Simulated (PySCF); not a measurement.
PySCF was given this input:
```python
from pyscf import gto, scf, dft, solvent

mol = gto.M(
    atom='''
C    -2.366530   -0.088812    0.075370
C    -0.910108   -0.043246   -0.045476
C    -0.140973   -1.225889    0.120750
C     1.226722   -1.153665    0.206655
C     1.867173    0.080875    0.018153
C     1.126048    1.261590   -0.146228
C    -0.242048    1.195319   -0.233187
H    -2.796951    0.864442    0.379662
H    -2.711748   -0.903599    0.712469
H    -2.774286   -0.305433   -0.925021
H    -0.646111   -2.176311    0.213291
H     1.811709   -2.045368    0.374759
H     2.944586    0.111898   -0.076851
H     1.634606    2.208806   -0.245315
H    -0.823503    2.088536   -0.409219
''',
    basis='6-31g',
    charge=1,
    spin=1,
    verbose=4,
)

mf = dft.UKS(mol)
mf.xc = 'pbe'
mf.kernel()
```

**Question.** What does this run give for the total energy, Mulliken (on the basis functions themselves) charges in atom order, <S^2>, HOMO energy?

**Answer.** 
```json
{
 "total_energy": "-270.8304 Eh",
 "Mulliken (on the basis functions themselves) charges in atom order": "C1 -0.56, C2 0.11, C3 -0.09, C4 -0.10, C5 -0.07, C6 -0.10, C7 -0.09, H8 0.24, H9 0.24, H10 0.27, H11 0.23, H12 0.23, H13 0.24, H14 0.23, H15 0.23",
 "<S^2>": "0.755",
 "HOMO energy": "-11.88 eV"
}
```

These values belong to the state on which the SCF converged, which isn't shown to be the lowest.
